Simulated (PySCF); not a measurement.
**[Ra(H2O)]2+ at several levels of theory**

Computed with PySCF 2.14.0 (density fitting, no spin-orbit coupling) at the geometry relaxed with BP86:

```xyz
4
[Ra(H2O)]2+ (singlet)
Ra    0.0000    0.0000   -0.1132
O     0.0000    0.0000    2.5653
H     0.7691    0.0000    3.1815
H    -0.7691    0.0000    3.1815
```

| level | basis | state | HOMO (eV) | gap (eV) | charge on Ra1 (e) | dipole about the centre of mass (D) | largest force component (eV/Å) |
| --- | --- | --- | --- | --- | --- | --- | --- |
| BP86 | Ra CRENBL with ECP78, O def2-SVP, H def2-SVP | singlet | -17.36 | 6.20 | 1.82 | 2.53 | 0.00 |
| TPSS | the same | singlet | -17.34 | 6.37 | 1.82 | 2.46 | 0.14 |
| r2SCAN | the same | singlet | -17.65 | 7.41 | 1.84 | 2.40 | 0.53 |
| M06-L | the same | singlet | -17.63 | 7.28 | 1.85 | 2.32 | 0.71 |
| BP86 | Ra CRENBL with ECP78, O def2-TZVP, H def2-TZVP | singlet | -17.62 | 6.42 | 1.89 | 2.41 | 0.47 |
| BP86 | Ra cc-pVDZ-X2C, O x2c-SVPall, H x2c-SVPall | singlet | -17.36 | 6.11 | 1.79 | 2.38 | 0.08 |

Charges are Mulliken's, which hang on the basis. The relaxation used the grid (50, 194), these runs (75, 302) or, all-electron (x2c bases, spin-free X2C Hamiltonian), (99, 590).

Task: What does wB97X with Ra CRENBL with ECP78, O def2-SVP, H def2-SVP give here?

Result: state singlet, HOMO (eV) -21.70, gap (eV) 13.13, charge on Ra1 (e) 1.85, dipole about the centre of mass (D) 2.32, largest force component (eV/Å) 0.76. Time: 1.6 s on 2 threads of Intel(R) Xeon(R) Platinum 8375C CPU @ 2.90GHz (Ice Lake), with other jobs on the host, from an already converged density.

In the first row's basis the gap widens with exact exchange: 6.2 to 7.4 eV for BP86, TPSS, M06-L, r2SCAN (none); 13.1 eV for wB97X (rising or full at long range).
